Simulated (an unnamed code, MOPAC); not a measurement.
Species: hydrogen fluoride with 1 H2O, H3OF, net charge 0, singlet state. SMILES: F.O

Atoms: F1, H2, O3, H4, H5. Bonds: F1-H2, O3-H4, O3-H5.

Bond lengths (Å) and angles (degrees) optimised at PM6 with MOPAC; PM7 with MOPAC; HF/STO-3G with the unnamed code; HF/6-31G* with the unnamed code; B3LYP/6-31G* with the unnamed code; MP2/6-31G* with the unnamed code, each started from the B3LYP-D3(BJ)/def2-TZVP structure (unnamed code) of the last column. A row stands for all coordinates that are equal there. 6-31G* holds six Cartesian d functions. No wavenumbers were computed at HF/STO-3G, MP2/6-31G*, so these may be saddle points.

```tsv
coordinate	PM6	PM7	HF/STO-3G	HF/6-31G*	B3LYP/6-31G*	MP2/6-31G*	B3LYP-D3(BJ)/def2-TZVP
F1-H2	0.978	0.900	0.956	0.921	0.951	0.948	0.945
O3-H4	0.958	0.958	0.987	0.949	0.970	0.971	0.964
H4-O3-H5	106.7	105.4	101.3	106.4	104.5	104.8	106.4
```

Mean signed difference of all 3 bond lengths from B3LYP-D3(BJ)/def2-TZVP: PM6 0.007 Å, PM7 -0.019 Å, HF/STO-3G 0.019 Å, HF/6-31G* -0.018 Å, B3LYP/6-31G* 0.007 Å, MP2/6-31G* 0.006 Å.
